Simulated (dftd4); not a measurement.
H6BP, triplet, at the geometry of the source list (a higher spin typed on purpose: for a closed-shell molecule this is an excited state); D4 for tpssh (dftd4).

Input for dftd4:
```
$ dftd4 mol.xyz --func tpssh --charge 0 --json dftd4.json --noedisp --property

# file mol.xyz
8

B      0.36690000     0.85550000     0.59250000
H      1.48550000     0.56600000     0.88240000
H      0.28800000     1.78950000    -0.14270000
H     -0.37050000     0.91610000     1.52620000
P     -0.26610000    -0.62040000    -0.42970000
H      0.35640000    -0.97610000    -1.61900000
H     -1.56330000    -0.63340000    -0.92520000
H     -0.29690000    -1.89720000     0.11560000
```

Task: What does dftd4 print? Leave out banner, timings and long lists.

Result: 
```
                    ____  _____ _____     ____  _  _
      -------------|  _ \|  ___|_   _|---|  _ \| || |------------
     |             | | | | |_    | | ___ | | | | || |_           |
     |             | |_| |  _|   | ||___|| |_| |__   _|          |
     |             |____/|_|     |_|     |____/   |_|            |
     |             ===================================           |
     |            E. Caldeweyher, S. Ehlert & S. Grimme          |
     |          Mulliken Center for Theoretical Chemistry        |
     |                    University of Bonn                     |
      -----------------------------------------------------------

Rational (Becke-Johnson) damping: tpssh-D4-ATM
---------------------
  s6         1.0000
  s8         1.8590
  s9         1.0000
  a1         0.4429
  a2         4.6023
 alp        16.0000
--------------------

Atomic data, radii in Ångström:
------------------------------------------------------
   Z          R(cov)      r4/r2   hardness         EN
------------------------------------------------------
   5 B        1.0267     1.9286     0.3395     2.0400
   1 H        0.4267     1.0622     0.4726     2.2000
  15 P        1.4667     2.2740     0.3473     2.1900
------------------------------------------------------

Atomic reference systems (in atomic units):
----------------------------------------------------------------------------
   Z        #      CN     q+Z       C6(AA)   #      CN     q+Z       C6(AA)
----------------------------------------------------------------------------
   5 B      1  0.0000  5.0000     108.2943   2  0.9302  4.8954      83.5174
            3  1.8632  4.7985      66.2710   4  2.7915  4.7178      46.1170
            5  4.4133  4.6596      44.5254
   1 H      1  0.0000  1.0000       7.6362   2  0.8942  1.0000       3.0374
  15 P      1  0.0000 15.0000     192.8450   2  0.9750 14.8201     199.4115
            3  1.9556 14.8733     190.0472   4  2.9267 14.8253     172.0636
----------------------------------------------------------------------------

Atomic properties (in atomic units):
----------------------------------------------------------------------------
     #    Z              CN          q      C6(AA)        C8(AA)   alpha(0)
----------------------------------------------------------------------------
     1    5 B        3.7455    -0.3447     44.9188     1789.8542    10.7030
     2    1 H        0.9312     0.0834      1.9435       23.4939     2.1799
     3    1 H        0.9312     0.0834      1.9435       23.4938     2.1799
     4    1 H        0.9312     0.0834      1.9435       23.4942     2.1799
     5   15 P        3.8856    -0.0598    166.6226     9230.8481    23.1297
     6    1 H        0.9771     0.0514      2.2954       27.7481     2.3675
     7    1 H        0.9771     0.0514      2.2954       27.7482     2.3675
     8    1 H        0.9771     0.0514      2.2954       27.7481     2.3675
----------------------------------------------------------------------------

Molecular properties (in atomic units):
----------------------------------------
 molecular C6                 800.4114
 molecular C8               28380.8124
----------------------------------------

Dispersion energy:      -4.9400410082576E-03 Eh

[Info] JSON dump of results written to 'dftd4.json'
```
